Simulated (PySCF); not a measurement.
# Computed structure and properties of [Ac(S2)]+

System: [Ac(S2)]+ (singlet); start: template (C2v). Method: PySCF 2.14.0, RKS BP86, Ac Stuttgart RSC 1997 with ECP60, S def2-SVP; non-relativistic Hamiltonian with scalar-relativistic core potentials where named; density fitting; no spin-orbit coupling.

Input of the relaxation:

```python
mol = gto.M(atom='''
Ac     0.00000     0.00000    -0.58579
S      1.03500    -0.00000     2.07981
S     -1.03500     0.00000     2.07981''',
    basis={'Ac': 'Stuttgart RSC 1997', 'S': 'def2-SVP'},
    ecp={'Ac': 'Stuttgart RSC 1997'},
    charge=1, spin=0)
mf = dft.RKS(mol, xc='B88,P86')
mf.grids.atom_grid = (50, 194)  # f atoms: unpruned, at least (60, 302)
mf = mf.density_fit()  # fitting sets: Ac AutoAux, S def2-universal-JKFIT
mf.conv_tol = 1e-08; mf.max_cycle = 55
mf.kernel(dm0)  # dm0: converged density of the start geometry
# quasi-Newton relaxation in Cartesian coordinates to a largest gradient under 0.00045 Eh/bohr, steps kept in the point group
```

Run from Python with OMP_NUM_THREADS=2; the lines above give its settings. Where DIIS fails, smearing, a level shift and second-order steps follow.
It took 30 s on 2 threads of AMD EPYC 9R45 96-Core Processor (Zen 5), on a shared host, from the converged density of the start.

Course of the relaxation:

```tsv
step	energy above end (eV)	largest force component within the symmetry (eV/Å)
0	0.6062	3.343
1	0.1971	2.280
2	0.0300	1.156
3	0.0015	0.240
4	0.0000	0.018
5	0.0000	0.006
```

Relaxed geometry (C2v):

```xyz
3

Ac    0.0000    0.0000   -0.3947
S     1.0983    0.0000    1.9842
S    -1.0983    0.0000    1.9842
```

```json
{"contact": "Ac1–S2 (S2)", "Å": "2.620"}
```

On the finer grid (75, 302):

```
HOMO                                                          : -9.50 eV
LUMO                                                          : -7.77 eV
Dipole about the centre of mass                               : 7.87 D
Set of Mulliken populations of Ac1 outside the core potential : s 4.26, p 12.01, d 11.39, f 0.30
D3(BJ) dispersion energy (not in the energies)                : -0.305 eV
```

| atom | Mulliken (e) | Löwdin (e) | spin (e) |
| --- | --- | --- | --- |
| Ac1 | 1.04 | 0.34 | 0.00 |
| S2 | -0.02 | 0.33 | 0.00 |
| S3 | -0.02 | 0.33 | 0.00 |

On the grid (50, 194), as all that follows. Harmonic modes: a minimum; lowest 304 cm⁻¹ (negative: unstable), highest 432 cm⁻¹, zero-point energy 0.066 eV.

Rigid scan of S2 along the line from its metal:

```json
{"distance to the ligand's centre (Å)": "2.08", "energy (eV)": "1.258"}
{"distance to the ligand's centre (Å)": "2.18", "energy (eV)": "0.502"}
{"distance to the ligand's centre (Å)": "2.28", "energy (eV)": "0.113"}
{"distance to the ligand's centre (Å)": "2.38", "energy (eV)": "0.000"}
{"distance to the ligand's centre (Å)": "2.48", "energy (eV)": "0.090"}
{"distance to the ligand's centre (Å)": "2.58", "energy (eV)": "0.323"}
{"distance to the ligand's centre (Å)": "2.68", "energy (eV)": "0.653"}
{"distance to the ligand's centre (Å)": "2.83", "energy (eV)": "1.257"}
```

One start shape was tried, so this needn't be the lowest isomer.
